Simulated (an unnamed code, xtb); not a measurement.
# Ranking isomers of C4H6Se

7 gas-phase structures of C4H6Se, from a drawn sample of its isomers (lower ones may exist). Each was relaxed with GFN2-xTB; where two conformers were screened, the lower at r2SCAN-D4/def2-SVP is listed:

A. `C[C@@H]1C=C[Se]1`, a singlet
B. `[SeH][C@H]1[C@H]2C[C@@H]12`, a singlet
C. `C#CCC[SeH]`, a singlet
D. `[SeH][C@@H]1C=CC1`, a singlet
E. `C=CCC=[Se]`, a singlet
F. `C=C(C)C=[Se]`, a singlet
G. `[SeH][C@]12C[C@H]1C2`, a singlet

Question: Which do you expect lowest at r2SCAN-D4/def2-SVP, and how would the others follow?

Answer: Calculated order at r2SCAN-D4/def2-SVP: F (0.0), A (5.7), E (11.9), D (16.5), G (25.6), C (26.4), B (27.1) kcal/mol. Less than 1 kcal/mol parts G and C; C and B, so the order within those pairs means little.

Energies above the lowest of each column, in kcal/mol; the last columns are at B3LYP/def2-SVP geometries and were run for some of them only (a dash: not run or not comparable):

```tsv
structure	GFN2-xTB	HF/STO-3G	r2SCAN-D4/def2-SVP	B3LYP/def2-SVP	CCSD(T)/def2-SVP + ΔMP2/def2-TZVPP
F	0.0	18.6	0.0	0.0	0.0
A	3.8	0.0	5.7	7.9	4.1
E	10.0	26.7	11.9	10.2	9.2
D	11.1	14.6	16.5	17.2	–
G	21.7	32.8	25.6	–	–
C	20.9	25.7	26.4	–	–
B	21.7	37.6	27.1	–	–
```

CCSD(T)/def2-SVP + ΔMP2/def2-TZVPP puts F lowest of those it was run on; HF/STO-3G picks A. Flexible structures stand in one conformer each, not always the lowest. Frequencies (GFN2-xTB) were run for A, E, F alone. The ΔMP2 step shifts differences by up to 4.3 kcal/mol, which makes them less sure. ΔMP2 is the change of the MP2 energy from the smaller to the larger basis.

Over these structures GFN2-xTB departs from r2SCAN-D4/def2-SVP by 1.9 kcal/mol on average once a common shift is removed. The r2SCAN-D4/def2-SVP energy: about 1.9 s on a shared host (unnamed code).

Hardware for the timed runs behind this: 2 threads of Intel Xeon at 2.7 GHz. The machines were shared with other jobs. The unnamed code was a development build.
